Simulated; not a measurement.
Values are calculated unless marked as measured or tabulated.
All-electron atom: Og10+ in [Rn] 5f(5/2: 6, 7/2: 7) 6d(3/2: 4, 5/2: 5) (not the ground configuration).

Level of theory: Dirac Kohn-Sham, relativistic LDA (MacDonald-Vosko exchange, VWN5 correlation), spin-unpolarised, spherical densities, finite nucleus; Fermi nuclear charge, rms radius 6.14 fm (estimated from 0.836 A^(1/3) + 0.57 fm) (a radial shooting solver on a logarithmic mesh with Libxc functionals).

Energy parts (eV):
total: -1485571.26
kinetic: 2252788.83
electron-nucleus: -4224963.99
Hartree: 501822.19
exchange-correlation: -15218.29

Orbitals (lengths in bohr, moments of r in powers of bohr; <r^-3> diverges for s and p1/2; r(max) is where P^2 peaks; r(90%) holds 90 % of the orbital's charge):
| orbital | occ. | eigenvalue (eV) | <r> | r(max) | <r^-3> | r(90%) | small-component weight |
|---|---|---|---|---|---|---|---|
| 1s1/2 | 2 | -219561.5 | 0.008891 | 0.004554 | - | 0.0172 | 2.34e-01 |
| 2s1/2 | 2 | -45978.02 | 0.03638 | 0.03129 | - | 0.0594 | 5.87e-02 |
| 2p1/2 | 2 | -45054.00 | 0.02764 | 0.01945 | - | 0.0493 | 5.98e-02 |
| 2p3/2 | 4 | -30604.36 | 0.04211 | 0.03260 | 89860 | 0.0688 | 4.31e-02 |
| 3s1/2 | 2 | -12612.17 | 0.09733 | 0.09102 | - | 0.146 | 2.07e-02 |
| 3p1/2 | 2 | -12115.68 | 0.08924 | 0.08200 | - | 0.138 | 2.09e-02 |
| 3p3/2 | 4 | -8581.254 | 0.1150 | 0.1072 | 25100 | 0.173 | 1.59e-02 |
| 3d3/2 | 4 | -7763.224 | 0.09764 | 0.08056 | 4581 | 0.152 | 1.59e-02 |
| 3d5/2 | 6 | -7199.159 | 0.1044 | 0.08653 | 2903 | 0.161 | 1.49e-02 |
| 4s1/2 | 2 | -3820.582 | 0.2089 | 0.2019 | - | 0.300 | 8.21e-03 |
| 4p1/2 | 2 | -3565.406 | 0.2035 | 0.1955 | - | 0.296 | 8.18e-03 |
| 4p3/2 | 4 | -2538.224 | 0.2499 | 0.2412 | 7554 | 0.360 | 6.24e-03 |
| 4d3/2 | 4 | -2133.370 | 0.2404 | 0.2269 | 1364 | 0.355 | 6.02e-03 |
| 4d5/2 | 6 | -1976.915 | 0.2522 | 0.2382 | 829.5 | 0.371 | 5.65e-03 |
| 4f5/2 | 6 | -1445.081 | 0.2307 | 0.1928 | 230.4 | 0.350 | 5.30e-03 |
| 4f7/2 | 8 | -1397.994 | 0.2362 | 0.1976 | 206.2 | 0.357 | 5.14e-03 |
| 5s1/2 | 2 | -1163.934 | 0.4086 | 0.3992 | - | 0.575 | 3.23e-03 |
| 5p1/2 | 2 | -1044.487 | 0.4121 | 0.4001 | - | 0.584 | 3.14e-03 |
| 5p3/2 | 4 | -735.8459 | 0.4995 | 0.4836 | 2271 | 0.706 | 2.34e-03 |
| 5d3/2 | 4 | -559.5665 | 0.5204 | 0.4946 | 379.0 | 0.747 | 2.10e-03 |
| 5d5/2 | 6 | -517.1905 | 0.5446 | 0.5168 | 225.8 | 0.781 | 1.95e-03 |
| 6s1/2 | 2 | -358.6032 | 0.7988 | 0.7683 | - | 1.12 | 1.09e-03 |
| 6p1/2 | 2 | -310.8128 | 0.8343 | 0.7947 | - | 1.17 | 1.00e-03 |
| 5f5/2 | 6 | -303.8697 | 0.5982 | 0.5389 | 50.70 | 0.887 | 1.55e-03 |
| 5f7/2 | 7 | -293.7971 | 0.6114 | 0.5501 | 44.77 | 0.906 | 1.49e-03 |
| 6p3/2 | 4 | -232.8030 | 1.021 | 0.9687 | 558.9 | 1.43 | 6.99e-04 |
| 6d3/2 | 4 | -171.5234 | 1.162 | 1.079 | 78.07 | 1.65 | 5.39e-04 |
| 6d5/2 | 5 | -162.8884 | 1.215 | 1.130 | 46.08 | 1.72 | 4.96e-04 |

The highest occupied level is 6d5/2 at -162.89 eV. The density falls to 0.001 e/bohr^3 at r = 2.59 bohr. Summed over all electrons, <r^2> = 34.76 bohr^2, which gives a Langevin (diamagnetic) susceptibility term of -27.5 x 10^-6 cm^3/mol. The electron density at the nucleus is 5.946e+07 e/bohr^3.

Run time: the calculation behind this took 0.21 s of wall time on one thread (processor not recorded).
